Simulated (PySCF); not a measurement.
**Electric field gradients of [PdH(CO)3]-, [C3HO3Pd]-**

Geometry (Å), atoms numbered from 1 in this order:
```xyz
8

Pd    0.019   -0.014   -0.034
H    -0.027   -0.030    1.642
C     1.948    0.011   -0.252
O     3.099    0.027   -0.166
C    -0.946    1.645   -0.320
O    -1.532    2.639   -0.280
C    -0.925   -1.680   -0.347
O    -1.498   -2.682   -0.326
```

Total charge -1.

Level of theory for the field gradients with picture change: PBE0/pcJ-1 (dyall-v2z on Pd), 2c X2C, spin–orbit coupling included (SNSO), no solvent, finite nuclei, PBE0-D3(BJ)/def2-SVP geometry (PySCF 2.14 with density-fitted X2C routines).

Quadrupole moments (barn): 105Pd 0.66, 17O -0.02558. Density functionals give field gradients at transition metals only roughly, most of all for d10 centres.

(1) Give Vzz, the asymmetry η and eQq/h.

(2) Where would the pure NQR of 105Pd at Pd1 lie?

(3) What do the heavy atoms' gradients become without picture change, and without relativity?

## Answers

(1) 
```tsv
nucleus	atoms	Vzz (au)	η	eQq/h (MHz)
105Pd	Pd1	-0.443	0.02	-68.7
17O	O4/O6/O8	0.190	0.46	-1.14
```

(2) I = 5/2 and η near 0: ν(±1/2 ↔ ±3/2) = 3/20 |eQq/h| = 10 MHz and ν(±3/2 ↔ ±5/2) = 21 MHz, for the free molecule; solids mostly lie some per cent lower.

(3) 
```
atoms  with picture change  without  non-relativistic
  Pd1               -0.443   -0.365            -0.385
```

Vzz in au. Without picture change the untransformed operator acts on decoupled orbitals, whose amplitude near the nucleus is too large, though p and d parts of opposite sign can make the total fall.

Of two timed runs behind this (PBE0/pcJ-1 Pd:dyall-v2z NMR shielding; inputs of 8 atoms), the shorter needed 84 s of wall time and the longer 5 min, on one thread of Intel Xeon Platinum 8488C. The hosts were shared with other jobs.
